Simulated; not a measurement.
Abridged output of a molecular run:

```
Functional definition: HF
1290 factors; integrals over basis functions are off by at most 7.8e-4 eV
mean field evaluation 1: about -10401.3163 eV, gradient 3.8e1 eV
mean field evaluation 2: about -10401.5743 eV, gradient 3.8e1 eV
mean field evaluation 4: about -10404.4604 eV, gradient 3.2e0 eV
mean field evaluation 8: about -10404.5022 eV, gradient 1.8e-1 eV
mean field -10404.50236096 eV, -382.3584093404 hartree, gradient 2.5e-6 eV, S^2 0.000000; 0 other end points of the search recorded, 0 dependent functions left out
7 core orbitals not correlated: weight in the atoms' cores, before any rotation towards them, 1.000 or more for the frozen orbitals, at most 0.000 for the correlated occupied ones
reference -10404.50236096 eV, -382.3584093404 hartree; 16, 16 occupied and 162, 162 virtual orbitals, 1290 factors
second order -24.44907373 eV of doubles, -0.00000000 eV of singles
cycle   1  -23.65444916 eV  change    7.9e-1 eV  update   1.4e-1
cycle   2  -24.38625136 eV  change   -7.3e-1 eV  update   4.6e-2
cycle   3  -24.55126548 eV  change   -1.7e-1 eV  update   2.1e-2
cycle   4  -24.53329987 eV  change    1.8e-2 eV  update   4.9e-3
cycle   5  -24.52988913 eV  change    3.4e-3 eV  update   1.8e-3
cycle   6  -24.53046873 eV  change   -5.8e-4 eV  update   6.0e-4
cycle   7  -24.53030192 eV  change    1.7e-4 eV  update   1.8e-4
cycle   8  -24.53023595 eV  change    6.6e-5 eV  update   5.4e-5
cycle   9  -24.53025681 eV  change   -2.1e-5 eV  update   2.1e-5
perturbative correction -1.02525017 eV, -0.0376772487 hartree
Total energy: -10430.05786794 eV, -383.2975568996 hartree
```

Its atoms:

Cartesian coordinates in Å:
```
O 2.660 1.423 -0.403
C 1.785 0.735 -0.043
N 0.934 0.000 0.373
Sn -1.012 -0.456 0.064
H -1.062 -2.153 0.066
H -1.851 0.228 1.374
H -1.455 0.222 -1.432
```

Question: Which basis set was used?
A. cc-pV(Q+d)Z
B. def2-QZVPP
C. def2-TZVPP
D. cc-pV(D+d)Z

Answer: C. It gives 185 functions.

Question: Write the keys of the input that set method, charge and spin (a neutral closed shell needs none for the last two).

Answer: 
```yaml
correlation: {method: ccsd_t}
```

Wall-clock time of a run on this molecule (7 atoms): CCSD(T)/def2-TZVPP single point, 46 s. It ran on 4 threads of Arm Neoverse V2. The host was shared with other jobs. The program was a development build.
